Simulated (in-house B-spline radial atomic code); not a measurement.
Orbital energies and mean radii along the 59-electron series, configuration [Kr] 4d10 4f13. The effective charge is n√(-2ε), a non-relativistic measure. Computed with a B-spline radial code for spherical atoms: Dirac-Hartree-Fock, average of the configuration, finite nuclei.

```tsv
ion	Z	energy of 4d5/2 (Eh)	mean radius of 4d5/2 (bohr)	energy of 4p1/2 (Eh)	mean radius of 4p1/2 (bohr)	energy of 4d3/2 (Eh)	mean radius of 4d3/2 (bohr)	effective charge of 4d5/2
Fr28+	87	-49.171	0.38356	-65.669	0.34564	-50.413	0.37386	39.667
Ra29+	88	-51.809	0.37646	-69.028	0.33901	-53.134	0.36677	40.717
Ac30+	89	-54.513	0.36962	-72.484	0.33257	-55.924	0.35993	41.766
Th31+	90	-57.282	0.36302	-76.035	0.32631	-58.783	0.35333	42.814
Pa32+	91	-60.115	0.35664	-79.685	0.32022	-61.711	0.34696	43.86
U33+	92	-63.013	0.35048	-83.434	0.3143	-64.709	0.34079	44.904
Np34+	93	-65.975	0.34453	-87.284	0.30854	-67.775	0.33484	45.948
Pu35+	94	-69.002	0.33878	-91.236	0.30292	-70.911	0.32907	46.99
Am36+	95	-72.093	0.33321	-95.294	0.29745	-74.117	0.32349	48.031
Cm37+	96	-75.249	0.32782	-99.457	0.29212	-77.392	0.31808	49.071
Bk38+	97	-78.469	0.32259	-103.73	0.28691	-80.736	0.31284	50.11
Cf39+	98	-81.754	0.31753	-108.11	0.28183	-84.151	0.30776	51.148
Es40+	99	-85.103	0.31262	-112.61	0.27688	-87.635	0.30283	52.185
Fm41+	100	-88.517	0.30786	-117.22	0.27203	-91.19	0.29804	53.222
Md42+	101	-91.994	0.30324	-121.94	0.2673	-94.814	0.29339	54.257
No43+	102	-95.536	0.29875	-126.79	0.26267	-98.509	0.28888	55.292
Lr44+	103	-99.143	0.2944	-131.76	0.25814	-102.28	0.28449	56.326
```

Problem. How does the screening of 4d5/2 change?

Solution. Z less the effective charge goes from 47.33 at Z = 87 to 46.67 at Z = 103; as the effective charge is taken from the energy by the non-relativistic formula, relativistic binding enters this too.

Timing: 17 timed runs behind this took 0.57 to 1.5 s of wall time each (median 0.91 s), on one thread (processor not recorded).
